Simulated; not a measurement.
Trial structure: [Si(Me)2]+ (intended: bonds 6 C–H, 2 C–Si), all coordinates scaled by 0.88.

```xyz
9

Si    -0.0035     0.0021     1.1121
C      0.5252     1.1867     0.0170
H      0.0865     2.0209     0.1924
H      0.3736     0.9666    -0.9054
H      1.4644     1.3439     0.1272
C     -0.5339    -1.1914     0.0313
H      0.2135    -1.6167    -0.3956
H     -1.0960    -0.8348    -0.6602
H     -1.0298    -1.8774     0.4812
```
Charge +1, spin multiplicity 2.

Question: Does this structure survive relaxation with PBE0/def2-TZVP, unrestricted, and what comes out?

Answer: After 23 energy evaluations the energy has fallen by 80.0 kcal/mol and the intended bonds are there. The end point (C2): minimum.

Final geometry:
```xyz
9

Si    -0.4127     0.1860     0.8204
C      0.6010     1.4788     0.0082
H      0.4535     2.4707     0.4361
H      0.3838     1.4833    -1.0670
H      1.6536     1.1868     0.1418
C     -0.6322    -1.4645     0.0549
H      0.3272    -1.8019    -0.3558
H     -1.3346    -1.3342    -0.7823
H     -1.0396    -2.2051     0.7436
```

At the end point <S²> = 0.75. Bonds are judged by distance (1.2 times the sum of covalent radii, 1.32 for bridging hydrogen, 1.5 where pieces are held stiffly; atoms across a flat four-ring of two O, N, S or halogen bridges, and doubly bridged s-block atoms, are not joined).
